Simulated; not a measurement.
CH3Mg, doublet, geometry from GFN2-xTB of the parent state (such geometries of metal compounds can be far from the true shape) (a state made from the parent by changing its charge; the spin is typed, not shown lowest); PBE0/6-31G* in the program.

Here is a job for the program.
Input:
```yaml
crystal:
  periodic: [false, false, false]
  atoms:
    - {symbol: Mg, position_ang: [-0.66340694, -0.39668681, -0.52537335]}
    - {symbol: C, position_ang: [0.81021333, 0.48447027, 0.64163406]}
    - {symbol: H, position_ang: [1.31116875, -0.33067603, 1.18338454]}
    - {symbol: H, position_ang: [0.29824984, 1.18120060, 1.32087899]}
    - {symbol: H, position_ang: [1.49018477, 1.00289557, -0.04958766]}
basis:
  gaussian:
    orbitals: 6-31G*
hamiltonian:
  xc: pbe0
magnetization: {spin_polarized: false, initial_magnetization: 1}
```

It wrote (shortened):

```
Functional definition: PBE0
375 factors; integrals over basis functions are off by at most 5.7e-4 eV
mean field evaluation 1: about -6518.8091 eV, gradient 4.5e1 eV
mean field evaluation 2: about -6518.9119 eV, gradient 4.5e1 eV
mean field evaluation 4: about -6524.0468 eV, gradient 9.4e0 eV
mean field evaluation 8: about -6524.4776 eV, gradient 1.0e-1 eV
mean field evaluation 16: about -6524.4779 eV, gradient 1.0e-4 eV
mean field evaluation 32: about -6506.2593 eV, gradient 8.6e0 eV
mean field -6524.47789488 eV, -239.7701401870 hartree, gradient 4.7e-6 eV, S^2 0.750000; 1 other end points of the search recorded, 0 dependent functions left out
reference -6524.47792186 eV, -239.7701411783 hartree; 11, 10 occupied and 29, 30 virtual orbitals, 375 factors
Total energy: -6524.47792186 eV, -239.7701411783 hartree
```
